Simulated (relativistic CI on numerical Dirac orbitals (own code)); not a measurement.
Radial Dirac CI calculation of Lu66+.

Command:

```sh
python run_levels.py task.json out
```

Input:

```
atom Lu  Z=71  charge=66  electrons=5
nucleus A=175  rms_radius_fm=5.3700
hamiltonian dirac-coulomb  breit=off  qed=on  c_scale=1
orbitals kli  potential=per-configuration
slater_scale 1
correlation none
mixing on
grid step=0.03 r_max=2.1
scf mixing=0.4 start=bare max_iterations=150 tolerance=2e-08 node_fill=0.05
configurations
  [He] 2s2 2p
  [He] 2s 2p2
  [He] 2p3
end
```

Output:

```
SCF 1: [He] 2s2 2p
 iter      energy (Ha)   residual   last orbital (Ha)
    1     -7289.024787   2.29e+00   -641.06725
    2     -7290.427970   1.38e+00   -618.26998
    3     -7291.218475   2.94e-02   -584.34674
    4     -7291.218454   9.94e-04   -584.84087
    5     -7291.218471   2.11e-05   -584.86433
    6     -7291.218472   7.04e-07   -584.86430
    7     -7291.218472   1.28e-08   -584.86431
SCF 2: [He] 2s 2p2
 iter      energy (Ha)   residual   last orbital (Ha)
    1     -7249.948188   2.36e+00   -641.06725
    2     -7251.527711   1.42e+00   -617.58470
    3     -7252.413653   1.89e-02   -583.03266
    4     -7252.413614   2.69e-04   -583.26193
    5     -7252.413608   1.47e-05   -583.25648
    6     -7252.413608   3.64e-07   -583.25664
    7     -7252.413608   7.77e-09   -583.25663
SCF 3: [He] 2p3
 iter      energy (Ha)   residual   last orbital (Ha)
    1     -7208.683747   2.43e+00   -641.06725
    2     -7210.490892   1.46e+00   -616.90237
    3     -7211.494151   1.85e-02   -581.47523
    4     -7211.494407   2.40e-04   -581.66481
    5     -7211.494407   1.05e-05   -581.65861
    6     -7211.494407   1.84e-07   -581.65880
    7     -7211.494407   5.80e-09   -581.65880
orbital energies (Ha): 1s -2607.5875  2s -639.4479  2p1/2 -630.7736  2p3/2 -584.8643
configuration averages (Ha): Dirac-Coulomb, Breit, QED
  2s2 2p                       -7291.218472    0.000000    9.279867
  2s 2p2                       -7252.413608    0.000000    8.716066
  2p3                          -7211.494407    0.000000    8.151878
levels: no., configuration, term, J, E (cm-1), weight
   1 2s2 2p                 2P*  1/2              0.0  1.00
   2 2s 2p2                 4P   1/2        1897618.3  0.50
   3 2s2 2p                 2P*  3/2        9905114.6  0.99
   4 2s 2p2                 4P   3/2       11201010.9  0.90
   5 2s 2p2                 2D   5/2       11603305.2  0.63
   6 2s 2p2                 2P   1/2       12082759.9  0.69
   7 2s 2p2                 2D   3/2       12143582.1  0.62
   8 2p3                    2P*  3/2       14110275.2  0.48
   9 2s 2p2                 4P   5/2       21296197.9  0.63
  10 2s 2p2                 2S   1/2       22061884.0  0.68
  11 2s 2p2                 2P   3/2       22125494.1  0.60
  12 2p3                    4S*  3/2       23633317.4  0.55
  13 2p3                    2D*  5/2       23894471.7  1.00
  14 2p3                    2P*  1/2       24239538.7  1.00
lowest total energy -7312.249627 Ha
end: converged
```

Against the reference input this run has: Breit term off, start potential bare, grid step 0.03. The reference run ends at -7304.913766 Ha with Breit and QED terms.
